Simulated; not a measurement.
AlMe2Cl (C2H6AlCl). Total charge 0; singlet. Geometry PBE-D4/def2-SVP, basis def2-TZVP.

| run | HOMO (eV) | LUMO (eV) |
| --- | --- | --- |
| A | -10.29 | 1.22 |
| B | -7.69 | -0.90 |
| C | -6.92 | -1.12 |
| D | -6.99 | -1.26 |
| E | -10.66 | 1.37 |
| F | -7.91 | -0.68 |

LC-ωPBE has ω = 0.4 bohr⁻¹. B3LYP takes the VWN-RPA correlation.

Question: The runs used B3LYP, B97M-V, LC-ωPBE, PBE0, r2SCAN, ωB97X-V. Estimate which is which.

Answer: A ωB97X-V (range-separated); B B3LYP (20 % exact exchange); C r2SCAN (0 % exact exchange); D B97M-V (0 % exact exchange); E LC-ωPBE (range-separated); F PBE0 (25 % exact exchange). Exact exchange lowers occupied and raises empty levels; among semilocal functionals meta-GGAs tend to open the gap a little, and such runs are hard to tell apart. The gap grows from 5.73 eV (B97M-V) to 12.03 eV (LC-ωPBE).

Run times: 6 timed runs behind this (inputs of 10 atoms) took 1.7 to 6 s of wall time each (median 2.6 s), on 4 threads of Arm Neoverse V1. The hosts were shared with other jobs. The program was a development build.
